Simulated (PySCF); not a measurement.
Molecule: SMILES N[SiH2]C1CCC1, C4H11NSi.

Mapped SMILES: `[NH2:1][SiH2:2][CH:3]1[CH2:4][CH2:5][CH2:6]1`; H(Xn) means a hydrogen on atom n. Ha(C4), Ha(C5), Ha(C6) are cis to Si2 on the ring; Hb(C4), Hb(C5), Hb(C6) are trans to Si2 on the ring.

Geometry PBE0-D3(BJ)/def2-SVP throughout; GIAO in PySCF 2.14.0 with density-fitted response routines, gas phase, one conformer, non-relativistic; equivalent atoms averaged; functional PBE0.

For orientation, pcSseg-0 gives these shifts δ (against TMS at the same level): Si2 -48.4, C5 21.8, C3 16.3, H(Si2) 5.23, Hb(C4)/Hb(C6) 2.49, Ha(C5) 2.35, Hb(C5) 1.76, Ha(C4)/Ha(C6) 1.73, H(N1) -1.01 ppm.

A run gave: Si2 -5.4, C5 22.3, C3 18.1, H(Si2) 4.99, Hb(C4)/Hb(C6) 2.36, Ha(C5) 2.32, Hb(C5) 1.85, Ha(C4)/Ha(C6) 1.96, H(N1) -0.58 ppm (shifts δ (against TMS at the same level)).

**Question.** Which basis set was used in that run?
A. aug-cc-pVDZ
B. STO-3G
C. def2-TZVP
D. 6-31G*

**Answer.** D. Si2 tells them apart best: 6-31G* gives -5.4, aug-cc-pVDZ gives -17.0, def2-TZVP gives -26.7, STO-3G gives -31.4 ppm.

Timing: 5 timed runs behind this (inputs of 17 atoms) took 4.2 to 39 s of wall time each (median 11 s), on one thread of Arm Neoverse V1 (where recorded). For example: PBE0/STO-3G NMR shielding, 4.2 s; PBE0/def2-TZVP NMR shielding, 39 s. Each time covers all that its run computed. Some hosts were shared with other jobs.
